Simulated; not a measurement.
The numbers below are computed, except where a source is named.
Species: Pu. Configuration: [Rn] 5f4 6d2 7p2 (not the ground configuration).

Code: a radial shooting solver on a logarithmic mesh with Libxc functionals. Model: Dirac Kohn-Sham, PBE, spin-unpolarised, spherical densities, finite nucleus; open shells are shared between the two j in proportion to 2j + 1; Fermi nuclear charge, rms radius 5.8948 fm.

Energy parts (hartree):
part                       energy
total                 -29669.1736
kinetic                36705.8734
electron-nucleus      -76880.1664
Hartree                11002.6457
exchange-correlation    -497.5263

Orbitals (lengths in bohr, moments of r in powers of bohr; <r^-3> diverges for s and p1/2):
| orbital | occ. | eigenvalue (hartree) | <1/r> | <r> | <r^2> | <r^-3> | small-component weight |
|---|---|---|---|---|---|---|---|
| 1s1/2 | 2 | -4479.016 | 127.3 | 0.01323 | 0.0002466 | - | 1.34e-01 |
| 2s1/2 | 2 | -843.7455 | 32.34 | 0.05470 | 0.003618 | - | 3.17e-02 |
| 2p1/2 | 2 | -815.1973 | 32.34 | 0.04413 | 0.002477 | - | 3.19e-02 |
| 2p3/2 | 4 | -658.6199 | 23.36 | 0.05463 | 0.003639 | 38220 | 2.67e-02 |
| 3s1/2 | 2 | -214.7667 | 11.75 | 0.1425 | 0.02341 | - | 1.09e-02 |
| 3p1/2 | 2 | -201.5457 | 11.66 | 0.1336 | 0.02096 | - | 1.09e-02 |
| 3p3/2 | 4 | -165.2663 | 9.287 | 0.1525 | 0.02705 | 9569 | 9.36e-03 |
| 3d3/2 | 4 | -144.1163 | 9.191 | 0.1313 | 0.02024 | 1707 | 9.26e-03 |
| 3d5/2 | 6 | -136.8422 | 8.722 | 0.1369 | 0.02186 | 1297 | 8.88e-03 |
| 4s1/2 | 2 | -55.68852 | 5.039 | 0.3092 | 0.1081 | - | 3.99e-03 |
| 4p1/2 | 2 | -49.64670 | 4.932 | 0.3070 | 0.1074 | - | 3.90e-03 |
| 4p3/2 | 4 | -40.08453 | 4.116 | 0.3439 | 0.1344 | 2555 | 3.31e-03 |
| 4d3/2 | 4 | -30.41347 | 3.939 | 0.3398 | 0.1330 | 429.5 | 3.10e-03 |
| 4d5/2 | 6 | -28.66613 | 3.774 | 0.3507 | 0.1415 | 317.3 | 2.96e-03 |
| 4f5/2 | 6 | -15.94567 | 3.515 | 0.3379 | 0.1334 | 79.41 | 2.62e-03 |
| 4f7/2 | 8 | -15.48171 | 3.454 | 0.3432 | 0.1376 | 74.10 | 2.56e-03 |
| 5s1/2 | 2 | -12.75877 | 2.252 | 0.6398 | 0.4577 | - | 1.31e-03 |
| 5p1/2 | 2 | -10.36520 | 2.142 | 0.6634 | 0.4941 | - | 1.22e-03 |
| 5p3/2 | 4 | -8.03698 | 1.839 | 0.7419 | 0.6177 | 620.1 | 1.01e-03 |
| 5d3/2 | 4 | -4.50676 | 1.620 | 0.8238 | 0.7702 | 87.42 | 8.17e-04 |
| 5d5/2 | 6 | -4.15745 | 1.558 | 0.8511 | 0.8220 | 63.69 | 7.72e-04 |
| 5f5/2 | 1.71429 | -0.43310 | 1.057 | 1.254 | 1.908 | 7.917 | 3.83e-04 |
| 5f7/2 | 2.28571 | -0.38918 | 1.031 | 1.287 | 2.017 | 7.207 | 3.67e-04 |
| 6s1/2 | 2 | -2.10621 | 0.9612 | 1.393 | 2.166 | - | 3.30e-04 |
| 6p1/2 | 2 | -1.39056 | 0.8571 | 1.545 | 2.679 | - | 2.68e-04 |
| 6p3/2 | 4 | -0.99117 | 0.7293 | 1.773 | 3.533 | 101.8 | 2.04e-04 |
| 6d3/2 | 0.8 | -0.20636 | 0.4838 | 2.669 | 8.359 | 7.229 | 8.95e-05 |
| 6d5/2 | 1.2 | -0.17857 | 0.4559 | 2.829 | 9.425 | 4.939 | 7.96e-05 |
| 7p1/2 | 0.666667 | -0.11313 | 0.2669 | 4.671 | 24.77 | - | 2.69e-05 |
| 7p3/2 | 1.33333 | -0.08134 | 0.2270 | 5.433 | 33.45 | 7.928 | 1.94e-05 |

The highest occupied level is 7p3/2 at -2.213 eV. The electron density at the nucleus is 7.245e+06 e/bohr^3.

The run behind this needed 0.29 s (wall time) on one thread (processor not recorded).
